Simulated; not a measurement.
Relaxations of different proposals for one formula. Al(Me)2, drawn as [CH3][Al][CH3]. Multiplicity 2 throughout.

Start A:

```xyz
9

Al     0.0001    -1.0201     0.0000
C      1.7501    -0.0098     0.0000
H      2.6984     0.5378     0.0000
H      2.2983    -0.9593     0.0000
H      1.2017     0.9401     0.0000
C     -1.7499    -0.0098     0.0000
H     -2.6999     0.5387     0.0000
H     -2.2984    -0.9597     0.0000
H     -1.2003     0.9422     0.0000
```
Charge 0, spin multiplicity 2.

Calculation: PBE0/def2-TZVP, unrestricted as run.

```tsv
	start	first stationary point	final structure	point group; torsions C2-Al1-C6-H7, C6-Al1-C2-H3 (°)	ΔE (kcal/mol)
A	flat 2D drawing taken as the geometry	saddle of order 5 (C2v; mode on H)	same bonds	C2v; 59, 59	0.0
B	torsions set: C2-Al1-C6-H7 = 180 deg, C6-Al1-C2-H3 = 60 deg	minimum	same bonds	C2v; 179, 58	0.0
C	torsions set: C2-Al1-C6-H7 = -60 deg, C6-Al1-C2-H3 = -60 deg	minimum	same bonds	C2v; -58, -58	0.0
D	torsions set: C2-Al1-C6-H7 = 90 deg, C6-Al1-C2-H3 = 0 deg	minimum	same bonds	C2v; 59, -58	0.0
E	torsions set: C2-Al1-C6-H7 = -60 deg, C6-Al1-C2-H3 = 90 deg	minimum	same bonds	C2v; -58, 59	0.0
F	reference geometry (rough xTB geometry)	minimum	same bonds	C2v; 59, -180	0.0
G	torsions set: C2-Al1-C6-H7 = 60 deg, C6-Al1-C2-H3 = 180 deg	minimum	same bonds	C2v; 58, -180	0.0
```

A symmetric start tends to keep its symmetry and may stop on a saddle point; such points were followed down their imaginary modes. ΔE is the electronic energy of the final structure above the lowest one found. Bonds are judged by distance (1.2 times the sum of covalent radii, 1.32 for bridging hydrogen, 1.5 where pieces are held stiffly; atoms across a flat four-ring of two O, N, S or halogen bridges, and doubly bridged s-block atoms, are not joined). These are local relaxations, not a global search.
